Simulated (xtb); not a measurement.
xtb input (GFN2-xTB):

```bash
xtb mol.xyz --gfn 2 --ohess tight --chrg -1 --uhf 1
```
mol.xyz:
```
3

Zn    -0.01993080     0.00460496    -0.01399518
Cl     1.49168775     0.39043946    -1.45000460
Cl    -1.53379645    -0.36537609     1.47744636
```

Output:

```
-----------------------------------------------------------
     |                   =====================                   |
     |                           x T B                           |
     |                   =====================                   |
     |                         S. Grimme                         |
     |          Mulliken Center for Theoretical Chemistry        |
     |                    University of Bonn                     |
      -----------------------------------------------------------

   xtb is free software: you can redistribute it and/or modify it under
   the terms of the GNU Lesser General Public License as published by
   the Free Software Foundation, either version 3 of the License, or
   (at your option) any later version.

   xtb is distributed in the hope that it will be useful,
   but WITHOUT ANY WARRANTY; without even the implied warranty of
   MERCHANTABILITY or FITNESS FOR A PARTICULAR PURPOSE.  See the
   GNU Lesser General Public License for more details.

   Cite this work as:
   * C. Bannwarth, E. Caldeweyher, S. Ehlert, A. Hansen, P. Pracht,
     J. Seibert, S. Spicher, S. Grimme, WIREs Comput. Mol. Sci., 2020, 11,
     e01493. DOI: 10.1002/wcms.1493

   for GFN2-xTB:
   * C. Bannwarth, S. Ehlert and S. Grimme., J. Chem. Theory Comput., 2019,
     15, 1652-1671. DOI: 10.1021/acs.jctc.8b01176
   for GFN1-xTB:
   * S. Grimme, C. Bannwarth, P. Shushkov, J. Chem. Theory Comput., 2017,
     13, 1989-2009. DOI: 10.1021/acs.jctc.7b00118
   for GFN0-xTB:
   * P. Pracht, E. Caldeweyher, S. Ehlert, S. Grimme, ChemRxiv, 2019, preprint.
     DOI: 10.26434/chemrxiv.8326202.v1
   for GFN-FF:
   * S. Spicher and S. Grimme, Angew. Chem. Int. Ed., 2020, 59, 15665-15673.
     DOI: 10.1002/anie.202004239

   for ALPB and GBSA implicit solvation:
   * S. Ehlert, M. Stahn, S. Spicher, S. Grimme, J. Chem. Theory Comput.,
     2021, 17, 4250-4261. DOI: 10.1021/acs.jctc.1c00471

   for ddCOSMO and CPCM-X implicit solvation:
   * M. Stahn, S. Ehlert, S. Grimme, J. Phys. Chem. A,
     2023, XX, XXXX-XXXX. DOI: 10.1021/acs.jpca.3c04382

   for DFT-D4:
   * E. Caldeweyher, C. Bannwarth and S. Grimme, J. Chem. Phys., 2017,
     147, 034112. DOI: 10.1063/1.4993215
   * E. Caldeweyher, S. Ehlert, A. Hansen, H. Neugebauer, S. Spicher,
     C. Bannwarth and S. Grimme, J. Chem. Phys., 2019, 150, 154122.
     DOI: 10.1063/1.5090222
   * E. Caldeweyher, J.-M. Mewes, S. Ehlert and S. Grimme, Phys. Chem. Chem. Phys.
     2020, 22, 8499-8512. DOI: 10.1039/D0CP00502A

   for sTDA-xTB:
   * S. Grimme and C. Bannwarth, J. Chem. Phys., 2016, 145, 054103.
     DOI: 10.1063/1.4959605

   in the mass-spec context:
   * V. Asgeirsson, C. Bauer and S. Grimme, Chem. Sci., 2017, 8, 4879.
[...]
     2  17 Cl   0.654 --     1 Zn   0.570
     3  17 Cl   0.654 --     1 Zn   0.570
 ---------------------------------------------------------------------------

Topologies differ in total number of bonds
Writing topology from bond orders to xtbtopo.mol

molecular dipole:
                 x           y           z       tot (Debye)
 q only:       -0.754      -0.766      -1.022
   full:       -0.625      -0.645      -0.858       3.158
molecular quadrupole (traceless):
                xx          xy          yy          xz          yz          zz
 q only:       -4.287      -3.382       7.907      12.583       2.985      -3.619
  q+dip:       -5.093      -4.528       9.650      14.465       3.010      -4.557
   full:       -5.295      -5.095      10.247      14.747       2.738      -4.952

           -------------------------------------------------
          |                Geometry Summary                 |
           -------------------------------------------------

      molecular mass/u    :      136.2836577
   center of mass at/Å    :       -0.1330652      -0.0959960      -0.1392303
  moments of inertia/u·Å² :        0.7063032E+02   0.2861840E+03   0.3568143E+03
rotational constants/cm⁻¹ :        0.2386742E+00   0.5890488E-01   0.4724484E-01

           -------------------------------------------------
          |               Frequency Printout                |
           -------------------------------------------------
 projected vibrational frequencies (cm⁻¹)
eigval :       -0.00    -0.00    -0.00     0.00     0.00     0.00
eigval :       66.77   184.33   212.33
 reduced masses (amu)
   1: 45.00   2: 43.31   3: 42.96   4: 47.90   5: 47.60   6: 47.67   7: 40.65   8: 47.94
   9: 45.82
 IR intensities (km·mol⁻¹)
   1:  4.89   2:  6.98   3:  8.18   4:  3.80   5:  2.34   6:  7.82   7:  4.10   8: 97.19
   9: 25.29
 Raman intensities (Ä⁴*amu⁻¹)
   1:  0.00   2:  0.00   3:  0.00   4:  0.00   5:  0.00   6:  0.00   7:  0.00   8:  0.00
   9:  0.00
 output can be read by thermo (or use thermo option).
 writing <g98.out> molden fake output.
 recommended (thermochemical) frequency scaling factor: 1.0
           -------------------------------------------------
          |             Thermodynamic Functions             |
           -------------------------------------------------

c2v symmetry found (for desy threshold:  0.10E+00) used in thermo

          ...................................................
          :                      SETUP                      :
          :.................................................:
          :  # frequencies                           3      :
          :  # imaginary freq.                       0      :
          :  linear?                             false      :
          :  only rotor calc.                    false      :
          :  symmetry                              c2v      :
          :  rotational number                       2      :
          :  scaling factor                  1.0000000      :
          :  rotor cutoff                   50.0000000 cm⁻¹ :
          :  imag. cutoff                  -20.0000000 cm⁻¹ :
          :.................................................:

    mode    ω/cm⁻¹     T·S(HO)/kcal·mol⁻¹    T·S(FR)/kcal·mol⁻¹   T·S(vib)
   ------------------------------------------------------------------------
       1     66.77    -1.26603 ( 76.08%)    -0.97054 ( 23.92%)    -1.19535
       2    184.33    -0.68101 ( 99.46%)    -0.66993 (  0.54%)    -0.68095
       3    212.33    -0.60333 ( 99.69%)    -0.62806 (  0.31%)    -0.60341
   ------------------------------------------------------------------------

   temp. (K)  partition function   enthalpy   heat capacity  entropy
Note: The following floating-point exceptions are signalling: IEEE_UNDERFLOW_FLAG IEEE_DENORMAL
normal termination of xtb
                                   cal/mol     cal/K/mol   cal/K/mol   J/K/mol
 298.15  VIB   9.61                 1209.615      5.413      8.317
         ROT  0.103E+06              888.752      2.981     25.911
         INT  0.986E+06             2098.367      8.394     34.228
         TR   0.154E+28             1481.254      4.968     40.622
         TOT                        3579.6209    13.3618    74.8502   313.1732

       T/K    H(0)-H(T)+PV         H(T)/Eh          T*S/Eh         G(T)/Eh
   ------------------------------------------------------------------------
    298.15    0.570449E-02    0.676025E-02    0.355637E-01   -0.288035E-01
   ------------------------------------------------------------------------

         :::::::::::::::::::::::::::::::::::::::::::::::::::::
         ::                  THERMODYNAMIC                  ::
         :::::::::::::::::::::::::::::::::::::::::::::::::::::
         :: total free energy          -9.983653731908 Eh   ::
         ::.................................................::
         :: total energy               -9.954850242178 Eh   ::
         :: zero point energy           0.001055762088 Eh   ::
         :: G(RRHO) w/o ZPVE           -0.029859251817 Eh   ::
         :: G(RRHO) contrib.           -0.028803489729 Eh   ::
         :::::::::::::::::::::::::::::::::::::::::::::::::::::

optimized geometry written to: xtbopt.xyz

           -------------------------------------------------
          | TOTAL ENERGY               -9.954850242178 Eh   |
          | TOTAL ENTHALPY             -9.948089991125 Eh   |
          | TOTAL FREE ENERGY          -9.983653731908 Eh   |
          | GRADIENT NORM               0.000046391338 Eh/α |
          | HOMO-LUMO GAP               6.507866715405 eV   |
           -------------------------------------------------

------------------------------------------------------------------------
------------------------------------------------------------------------
 total:
 SCF:
 ANC optimizer:
 analytical hessian:
```
